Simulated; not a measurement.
Be(SMe)2 (C₂H₆BeS₂). The state is a singlet with charge 0. Geometry PBE-D4/def2-SVP, basis def2-TZVP.

```xyz
11

Be   -0.655    0.801   -0.088
S     0.371    1.489   -1.538
C     0.635   -0.027   -2.565
H     1.020   -0.872   -1.965
H     1.390    0.235   -3.330
H    -0.300   -0.325   -3.076
S    -1.690    0.122    1.360
C    -0.379   -0.286    2.600
H     0.430   -0.899    2.160
H    -0.870   -0.871    3.400
H     0.046    0.634    3.042
```

```json
{"run": "A", "HOMO (eV)": "-7.21", "LUMO (eV)": "-0.51"}
{"run": "B", "HOMO (eV)": "-5.88", "LUMO (eV)": "-1.53"}
{"run": "C", "HOMO (eV)": "-8.08", "LUMO (eV)": "0.18"}
{"run": "D", "HOMO (eV)": "-9.23", "LUMO (eV)": "0.87"}
{"run": "E", "HOMO (eV)": "-7.05", "LUMO (eV)": "-0.69"}
{"run": "F", "HOMO (eV)": "-8.35", "LUMO (eV)": "0.31"}
```

**Question.** The runs used BHLYP, CAM-B3LYP, PBE, PBE0, r2SCAN0, ωB97M-V. Estimate which is which.

**Answer.** A r2SCAN0 (25 % exact exchange); B PBE (0 % exact exchange); C BHLYP (50 % exact exchange); D ωB97M-V (range-separated); E PBE0 (25 % exact exchange); F CAM-B3LYP (range-separated). Exact exchange lowers occupied and raises empty levels; among semilocal functionals meta-GGAs tend to open the gap a little, and such runs are hard to tell apart. The gap grows from 4.35 eV (PBE) to 10.10 eV (ωB97M-V).

Time and hardware: 6 timed runs behind this (inputs of 11 atoms) took 2.6 to 12 s of wall time each (median 4.9 s), on 2 threads of Arm Neoverse V2. Of these: PBE-D4/def2-TZVP single point, 2.6 s; wB97M-V/def2-TZVP single point, 12 s. The times give a sense of scale, and aren't a controlled comparison. The hosts were shared with other jobs. The program was a development build.
